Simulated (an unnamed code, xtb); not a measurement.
One start relaxed at several levels (xtb for GFN2-xTB, else the unnamed code in def2-TZVPD with def2 ECPs; the unnamed code runs restricted): [SnH2(OH)3]−, start shape: square pyramidal, H at the apex, trans H/O, O/O.

```xyz
9

Sn     0.0264     0.3875    -0.0040
H      0.5545     1.5068     1.1741
H     -0.1716     1.3844    -1.3777
O     -2.0199     0.4541     0.2285
H     -2.5191    -0.1275    -0.3661
O      0.0004    -1.3759     1.0616
H     -0.2802    -2.1556     0.5572
O      1.8079    -0.2404    -0.8273
H      2.6016     0.1665    -0.4461
```
Charge -1, spin multiplicity 1.

Bonds are judged by distance (1.2 times the sum of covalent radii, 1.32 for bridging hydrogen, 1.5 where pieces are held stiffly; atoms across a flat four-ring of two O, N, S or halogen bridges, and doubly bridged s-block atoms, are not joined).

| level | first stationary point | lowering from it (kcal/mol) | final structure | point group | O–Sn bonds (Å) | O–H bonds (Å) | Sn–H bonds (Å) | lowest mode (cm⁻¹) | rough cost (core-s, shared machine) |
|---|---|---|---|---|---|---|---|---|---|
| GFN2-xTB | minimum | 0.0 | same bonds, distorted trigonal bipyramidal, trans O/O | C1 | 2.045 to 2.129 | 0.952 to 0.954 | 1.693 to 1.731 | 89 | - |
| PBE-D3(BJ) | minimum | 0.0 | ? | C1 | ? | ? | ? | 69 | 500 |

Task: Estimate the withheld PBE-D3(BJ) entries.

Result: 
- PBE-D3(BJ), final structure: same bonds, trigonal bipyramidal, trans O/O
- PBE-D3(BJ), O–Sn bonds (Å): 2.051 to 2.154
- PBE-D3(BJ), O–H bonds (Å): 0.972 to 0.977
- PBE-D3(BJ), Sn–H bonds (Å): 1.746 to 1.760
